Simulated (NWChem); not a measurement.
Species: CH3NO2Si; SMILES O[Si@H]1N=CO1

```xyz
8

O     -0.0312    -1.8573    -0.4369
Si     0.0261    -0.4549     0.4034
N      1.1247     0.8500    -0.0770
C      0.0329     1.4965    -0.2753
O     -1.1151     0.7878    -0.0813
H      0.1283    -1.8311    -1.3860
H     -0.0930    -0.8130     1.8278
H     -0.0824     2.5519    -0.5703
```
Atoms are numbered in this order, from 1.

Geometry: optimised at PBE0/def2-SVP.

Question: Give the principal values of the shielding tensors (ppm) of O1, Si2, N3, C4, O5 from B3LYP/6-31G* (spherical d), GIAO (NWChem), with their diamagnetic and paramagnetic parts as GIAO splits them.

Answer: 
```json
[
 {"atom": "O1", "σ11": "216.8", "σ22": "270.7", "σ33": "284.4", "isotropic": "257.3", "diamagnetic": "391.3", "paramagnetic": "-134.0"},
 {"atom": "Si2", "σ11": "382.2", "σ22": "403.4", "σ33": "436.5", "isotropic": "407.4", "diamagnetic": "881.7", "paramagnetic": "-474.3"},
 {"atom": "N3", "σ11": "-140.8", "σ22": "-19.1", "σ33": "176.4", "isotropic": "5.5", "diamagnetic": "319.7", "paramagnetic": "-314.2"},
 {"atom": "C4", "σ11": "-77.7", "σ22": "58.0", "σ33": "95.4", "isotropic": "25.2", "diamagnetic": "255.8", "paramagnetic": "-230.5"},
 {"atom": "O5", "σ11": "-11.9", "σ22": "127.1", "σ33": "176.7", "isotropic": "97.3", "diamagnetic": "391.9", "paramagnetic": "-294.6"}
]
```
